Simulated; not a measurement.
Ionisation ladder of francium, from Fr LXVII to Fr LXXXVII. Each ion is in the ground configuration listed by NIST, and IE = E(next ion) - E(this ion), with E = 0 for the bare nucleus. All-electron calculation, Dirac Kohn-Sham, PBE, spin-unpolarised, spherical densities, finite nucleus; open shells fill j = l - 1/2 first; Fermi nuclear charge, rms radius 5.6951 fm. Program: a radial shooting solver on a logarithmic mesh with Libxc functionals.

species,configuration,E (hartree),"IE, Delta-SCF (eV)",-e(HOMO) (eV),HOMO,<r> HOMO (bohr),"IE, NIST (eV)",kind,error (eV)
Fr LXVII,[Ar] 3d3,-19620.7366,7681.6,7595.1,3d3/2,0.135,7670,theory,+11.6
Fr LXVIII,[Ar] 3d2,-19338.4433,7855.5,7768.3,3d3/2,0.134,7850,theory,+5.5
Fr LXIX,[Ar] 3d1,-19049.7580,8030.8,7942.9,3d3/2,0.133,8020,theory,+10.8
Fr LXX,[Ar],-18754.6333,8511.4,8436.3,3p3/2,0.155,8500,theory,+11.4
Fr LXXI,[Ne] 3s2 3p5,-18441.8462,8661.8,8586.5,3p3/2,0.154,8640,theory,+21.8
Fr LXXII,[Ne] 3s2 3p4,-18123.5320,8812.5,8737.1,3p3/2,0.154,8800,theory,+12.5
Fr LXXIII,[Ne] 3s2 3p3,-17799.6788,8963.4,8887.9,3p3/2,0.153,8950,theory,+13.4
Fr LXXIV,[Ne] 3s2 3p2,-17470.2815,9929.6,9846.3,3p1/2,0.139,9890,theory,+39.6
Fr LXXV,[Ne] 3s2 3p1,-17105.3745,10096.2,10013.0,3p1/2,0.138,10070,theory,+26.2
Fr LXXVI,[Ne] 3s2,-16734.3454,10459.3,10383.1,3s1/2,0.147,10420,theory,+39.3
Fr LXXVII,[Ne] 3s1,-16349.9745,10612.0,10535.4,3s1/2,0.147,10590,theory,+22.0
Fr LXXVIII,[Ne],-15959.9907,22383,22182,2p3/2,0.0585,22330,theory,+53.0
Fr LXXIX,[He] 2s2 2p5,-15137.4296,22786,22584,2p3/2,0.0582,22730,theory,+56.2
Fr LXXX,[He] 2s2 2p4,-14300.0533,23191,22988,2p3/2,0.0579,23170,theory,+20.7
Fr LXXXI,[He] 2s2 2p3,-13447.8093,23596,23393,2p3/2,0.0576,23570,theory,+26.2
Fr LXXXII,[He] 2s2 2p2,-12580.6650,27183,26941,2p1/2,0.0484,27060,theory,+122.6
Fr LXXXIII,[He] 2s2 2p1,-11581.7221,27666,27425,2p1/2,0.0481,27590,theory,+76.4
Fr LXXXIV,[He] 2s2,-10565.0014,28369,28180,2s1/2,0.0592,28260,theory,+108.9
Fr LXXXV,[He] 2s1,-9522.4622,28739,28556,2s1/2,0.0590,28683.4,theory,+55.3
Fr LXXXVI,[He],-8466.3332,114452,113660,1s1/2,0.0147,113821.9,theory,+630.0
Fr LXXXVII,1s1,-4260.3048,115929,115231,1s1/2,0.0147,115858,theory,+71.3

Reference values: NIST Atomic Spectra Database (exp. = measured, semi-emp. = semi-empirical, theory = theoretical value adopted there). Errors are taken from the NIST values before rounding. The ionisation energy per charge of the ion left behind rises most, in proportion, at Fr LXXXVI ([He]), from 338.10 to 1330.8 eV. Spin polarisation and multiplet splitting are left out, so open shells lie too high by an amount that depends on their filling.

Beside tabulated values, note that spin-unpolarised runs miss the spin-polarisation part of the exchange energy of open shells.

Time and hardware: 21 timed runs behind this took 0.02 to 0.07 s of wall time each (median 0.04 s), on one thread (processor not recorded).
